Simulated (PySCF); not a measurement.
# Two-component Hartree-Fock for At (astatine, neutral)

Start: [Xe] 4f14 5d10 6s2 6p5; 6p1/2 filled at m_j = -1/2, +1/2; 6p3/2 filled at m_j = -1/2, +1/2, +3/2. Calculated with PySCF 2.14 in x2c-TZVPall-2c: generalised Hartree-Fock with the X2C-1e Hamiltonian and a Gaussian nucleus; one run each with spin-orbit coupling (SO) switched off, then screened by Boettger's factors.

| spinor shell | electrons | ε, spin-free (eV) | ε, screened SO (eV) | weight of nominal j (screened SO) | rms radius, screened SO (bohr) |
| --- | --- | --- | --- | --- | --- |
| 1s1/2 | 2 | -96289.0 | -96240.3 | 1.000 | 0.0172 |
| 2s1/2 | 2 | -17621.8 | -17606.2 | 1.000 | 0.0694 |
| 2p1/2 | 2 | -15014.6 | -16905.8 | 1.000 | 0.0585 |
| 2p3/2 | 4 | -15014.6 | -14301.6 | 1.000 | 0.0672 |
| 3s1/2 | 2 | -4376.3 | -4370.8 | 1.000 | 0.177 |
| 3p1/2 | 2 | -3626.0 | -4054.8 | 1.000 | 0.169 |
| 3p3/2 | 4 | -3626.0 | -3460.0 | 1.000 | 0.186 |
| 3d3/2 | 4 | -2879.1 | -2951.4 | 1.000 | 0.163 |
| 3d5/2 | 6 | -2879.1 | -2826.6 | 1.000 | 0.167 |
| 4s1/2 | 2 | -1072.3 | -1070.3 | 1.000 | 0.386 |
| 4p1/2 | 2 | -822.52 | -930.57 | 1.000 | 0.388 |
| 4p3/2 | 4 | -822.52 | -779.95 | 1.000 | 0.423 |
| 4d3/2 | 4 | -537.01 | -553.29 | 1.000 | 0.429 |
| 4d5/2 | 6 | -537.01 | -524.42 | 1.000 | 0.440 |
| 4f5/2 | 6 | -223.72 | -226.33 | 1.000 | 0.452 |
| 4f7/2 | 8 | -223.72 | -219.82 | 1.000 | 0.455 |
| 5s1/2 | 2 | -212.85 | -212.14 | 1.000 | 0.843 |
| 5p1/2 | 2 | -138.22 | -159.86 | 1.000 | 0.897 |
| 5p3/2 | 4 | -138.22 | -129.24 | 1.000 | 0.979 |
| 5d3/2 | 4 | -49.743 | -51.915 | 1.000 | 1.18 |
| 5d5/2 | 6 | -49.743 | -47.534 | 1.000 | 1.22 |
| 6s1/2 | 2 | -25.521 | -25.329 | 1.000 | 2.14 |
| 6p1/2 | 2 | -10.259 | -12.611 | 0.987 | 2.57 |
| 6p3/2 | 3 | -10.259 | -9.175 | 0.991 | 2.92 |

```tsv
quantity	spin-free	screened SO
E (hartree)	-22849.35597	-22897.88467
M_J	3/2	3/2
⟨J²⟩	3.762	3.761
⟨L²⟩	2.009	2.285
⟨S²⟩	0.753	1.035
```

Each row is a mean over spinors that exchange with the open shell spreads, by up to 1.976 eV (6s1/2).

Breit and QED terms are absent; they matter most for the inner s and p1/2 levels.

Densities and radii are taken from the X2C orbitals without a picture-change correction, which distorts them close to the nucleus.

Without spin-orbit coupling the j labels of p, d and f shells carry no meaning; the spin-free column gives the mean over the occupied spinors of each nl shell.

Of two timed runs behind this, the shorter took 7 s of wall time and the longer 7.1 s, on one thread of Intel Xeon Platinum 8259CL. The hosts were shared, so the times are rough. Work shared with other runs, such as the integrals, isn't counted.
